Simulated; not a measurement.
(1) Predict a relaxed structure of Ta(NSiMe3)(CH2SiH3)3 (C₆H₂₄NSi₄Ta), charge 0, singlet, at r2SCAN-D4/def2-SVP.

Answers

(1) 
Cartesian coordinates in Å:
```
Ta -0.5579 0.7230 1.3037
N 0.0679 -0.0861 -0.1549
Si 0.6850 -0.8826 -1.5919
C -0.0450 -0.0394 -3.1044
C 0.1733 -2.6899 -1.5413
C 2.5581 -0.7336 -1.6016
H 0.2318 1.0270 -3.1326
H 0.3165 -0.5088 -4.0347
H -1.1452 -0.1024 -3.0982
H 0.5408 -3.2327 -2.4284
H 0.5783 -3.1893 -0.6462
H -0.9242 -2.7875 -1.5143
H 2.8695 0.3234 -1.6098
H 2.9951 -1.2072 -0.7075
H 2.9914 -1.2219 -2.4907
C -0.1607 2.8226 1.0046
Si 1.4826 3.1627 0.1640
H -0.9742 3.2322 0.3714
H -0.2195 3.3316 1.9896
H 2.5675 2.3314 0.7782
H 1.3928 2.8229 -1.2871
H 1.9109 4.5946 0.2863
C 0.5501 -0.1330 2.9457
Si 0.8778 -1.9708 2.7505
H 1.5230 0.3958 3.0110
H -0.0048 0.0774 3.8842
H -0.3619 -2.6782 2.2945
H 1.9476 -2.1918 1.7329
H 1.3036 -2.6230 4.0319
C -2.6626 0.2508 1.3568
Si -3.4755 0.2392 -0.3348
H -2.7695 -0.7568 1.8081
H -3.1631 0.9726 2.0360
H -3.0573 1.4422 -1.1245
H -3.0693 -0.9843 -1.0879
H -4.9728 0.2699 -0.2586
```
Point group C3 (tolerance 0.1 Å). The metal has 7 neighbours: N 1.78 Å, C 2.16 Å, Si 3.38 Å, C 2.16 Å, Si 3.38 Å, C 2.16 Å, Si 3.38 Å. This is one stationary point.

In the def2 sets Ta takes a core potential; there is no spin–orbit coupling.

Time and hardware: the r2SCAN-D4/def2-SVP relaxation behind this (36 atoms in its input) took 6.2 min of wall time on 4 threads of Arm Neoverse V1. The command was `dft run in.yaml --threads 4 --pin off --events-out ev --progress --plain --max-ram 6963MiB`. The host was shared, so the time is rough. The program was a development build.
